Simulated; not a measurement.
Several settings on one geometry of GaMe2(OH) (C₂H₇GaO) (that of the charge 0 singlet, PBE0-D4/def2-SVP). The program on 4 threads of Intel Xeon 6975P-C on a shared host; times are rough.

```csv
atom,x (Å),y (Å),z (Å)
Ga1,-0.104,-0.321,0.029
C2,1.848,-0.414,-0.084
H3,2.299,0.515,-0.461
H4,2.143,-1.249,-0.736
H5,2.262,-0.617,0.917
C6,-1.283,1.251,-0.044
H7,-1.053,1.935,0.790
H8,-2.348,0.984,0.012
H9,-1.112,1.810,-0.978
O10,-0.846,-1.944,0.238
H11,-1.805,-1.950,0.316
```

Totals from different functionals, basis sets or treatments of relativity can't be compared as stabilities.

The 6-31G sets use Cartesian d functions. LC-ωPBE has ω = 0.4 bohr⁻¹.

The spins typed aren't always the lowest for that charge.

Task: Give the basis size and estimate the energy, ⟨S²⟩, dipole and time of these runs.

```json
{"run": "1", "method": "RKS r2SCAN50-D3(BJ)-ATM/def2-TZVP", "charge": "0", "state": "singlet", "further keys": "scf: {omitted_lower_state_checks: [starts]}"}
{"run": "2", "method": "RHF/STO-3G", "charge": "0", "state": "singlet", "further keys": "pseudopotentials: {relativity: none}; scf: {omitted_lower_state_checks: [starts]}; forces asked"}
{"run": "3", "method": "UKS r2SCAN0/def2-SVPD", "charge": "1", "state": "doublet", "further keys": "scf: {omitted_lower_state_checks: [starts]}; forces asked"}
{"run": "4", "method": "UKS LC-ωPBE/6-31G", "charge": "0", "state": "triplet", "further keys": "nuclear_model: gaussian; scf: {omitted_lower_state_checks: [starts]}; forces asked"}
```

Result: 
```
run  functions  energy (Eh)  ⟨S²⟩  dipole (D)  wall time
  1        183   -2080.4260     –           –      1.9 s
  2         40   -2053.6331     –        1.19      0.2 s
  3        157   -2079.6863  0.77           –      5.5 s
  4         70   -2079.5904  2.01        3.60        2 s
```
